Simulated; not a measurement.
# A basis-limit estimate, worked out

An elementary step of C$_{2}$H$_{7}$BO, singlet (C₂H₇BO ([CH3][BH][O][CH3]) → C₂H₅BO ([CH3][B]1[CH2][O]1) + H₂; bonds formed: B1–C4, H2–H5; bonds broken: B1–H2, C4–H5). “Start” is the structure reached by relaxing down from the saddle towards the reactants; PBE0-D4/def2-TZVP structures. The saddle:

| atom | x (Å) | y (Å) | z (Å) |
| --- | --- | --- | --- |
| B1 | -0.2810 | 0.1235 | -0.2751 |
| H2 | -0.2439 | 0.2018 | -1.5970 |
| O3 | -0.7631 | 1.3538 | 0.2552 |
| C4 | 0.6291 | 1.2911 | 0.3493 |
| H5 | 0.6059 | 0.4349 | -1.1676 |
| C6 | -0.4954 | -1.3518 | 0.2198 |
| H7 | 1.1628 | 2.0839 | -0.1755 |
| H8 | 1.0393 | 1.0354 | 1.3255 |
| H9 | 0.2123 | -2.0503 | -0.2352 |
| H10 | -1.5023 | -1.7145 | -0.0029 |
| H11 | -0.3639 | -1.4080 | 1.3038 |

Basis: def2-TZVPP and def2-QZVPP; cores frozen in the correlated methods.

Energies in eV:

| quantity | saddle | start |
| --- | --- | --- |
| Hartree–Fock, triple zeta (X = 3) | -4879.99861 | -4883.73718 |
| Hartree–Fock, quadruple zeta (X = 4) | -4880.23718 | -4883.98021 |
| MP2 correlation, X = 3 | -19.87092 | -18.84825 |
| MP2 correlation, X = 4 | -21.17642 | -20.14817 |
| CCSD(T) correlation, X = 3 | -21.54990 | -20.65092 |

Problem. Work out the barrier at the basis limit: extrapolate Hartree–Fock as E(X) = E∞ + A exp(−7.88 √X) and the MP2 correlation as E(X) = E∞ + B X^−2.97 (the exponents that Neese and Valeev fitted for def2-TZVPP and QZVPP), then add CCSD(T) − MP2 in triple zeta.

Solution. Each step is linear, so take the differences first (saddle − start): Hartree–Fock 3.73857 (X = 3) and 3.74303 (X = 4); MP2 correlation -1.02267 and -1.02825; CCSD(T) correlation -0.89898.
Two points give E∞ = E(4) + w [E(4) − E(3)], with w = 1/(exp(7.88 (2 − √3)) − 1) = 0.1377 for Hartree–Fock and w = 1/((4/3)^2.97 − 1) = 0.7407 for the correlation.
Hartree–Fock: 3.74303 + 0.1377 × 0.00446 = 3.7436 eV.
MP2 correlation: -1.02825 + 0.7407 × (-0.00558) = -1.0324 eV.
CCSD(T) − MP2: -0.89898 − (-1.02267) = 0.1237 eV.
Sum: 3.7436 + (-1.0324) + 0.1237 = 2.8349 eV, or 65.37 kcal/mol. Plain CCSD(T) in triple zeta gives 2.8396 eV, so the larger basis shifts the result by -0.0047 eV.

T1 diagnostic: at most 0.015.

Labels in which every atom is bracketed show which atoms are joined, not bond orders.

For scale, one of the runs: CCSD(T)/def2-TZVPP, 222 basis functions, launched by `dft run in.yaml --threads 4 --pin off --events-out ev --progress --plain --max-ram 9574MiB`. Hardware: 4 CPU threads of an Intel Xeon, shared host. Wall time 88 s; peak host memory 3.7 GiB.
